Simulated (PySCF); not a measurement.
The numbers are results of PySCF 2.14.0 with PBE-D3(BJ)/def2-TZVP // PBE-D3(BJ)/def2-SVP, not measurements. Isolated molecules, 0 K electronic values unless said otherwise. Delta-SCF ions had no search for a lower state. Excitations are Tamm–Dancoff values on a coarser integration grid. The basis has no diffuse functions, so Rydberg states are missing or too high.

Reference species (SMILES): `N#Cc1c([SiH3])ccc2ccsc12` (neutral, multiplicity 1).

```
Property                                  Result
--------------------------------------  --------
HOMO                                    -6.01 eV
vertical ionisation energy (Delta-SCF)   8.27 eV
LUMO                                    -2.88 eV
S1–T1 gap (TDA)                          0.84 eV
```

Changed species: `N#Cc1c([SiH3])ccc2sccc12`.

Question: What does the change do to the HOMO, vertical ionisation energy (Delta-SCF), LUMO and S1–T1 gap (TDA)?

Answer: the HOMO is nearly the same; the vertical ionisation energy (Delta-SCF) stays essentially unchanged; the LUMO is nearly the same; the S1–T1 gap (TDA) increases by 0.03 eV, to 0.87 eV.
